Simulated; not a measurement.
All-electron atom: Mg+ in [He] 2p6 3s1 4s2 (not the ground configuration).

Calculated with a radial shooting solver on a logarithmic mesh with Libxc functionals: scalar-relativistic Kohn-Sham, PBEsol, spin-polarised, spherical densities, point nucleus; open shells are filled with parallel spins first.

Energy parts (eV):
| part | energy |
|---|---|
| total | -5222.743 |
| kinetic | 5228.931 |
| electron-nucleus | -12136.423 |
| Hartree | 2066.858 |
| exchange-correlation | -382.109 |

Orbitals (lengths in bohr, moments of r in powers of bohr; <r^-3> diverges for s and p1/2):
orbital  occ.  eigenvalue (eV)  <r^-3>
1s up       1        -1321.557       -
1s down     1        -1321.362       -
2p up       3         -98.2667   30.05
2p down     3         -97.9582   30.13
3s up       1         -25.0589       -
3s down     0         -22.9335       -
3p up       0         -18.2529   3.507
3p down     0         -16.3267   3.300
3d up       0          -9.8228  0.2090
3d down     0          -8.4091  0.1748
4s up       1          -7.3686       -
4s down     1          -7.2753       -

The highest occupied level is 4s down at -7.275 eV. The configuration is held as typed, so some empty levels lie below it. Summed over all electrons, <r^2> = 61.77 bohr^2, which gives a Langevin (diamagnetic) susceptibility term of -48.9 x 10^-6 cm^3/mol. The density falls to 0.001 e/bohr^3 at r = 5.78 bohr.

Timing: the run behind this needed 0.09 s (wall time) on one thread (processor not recorded).
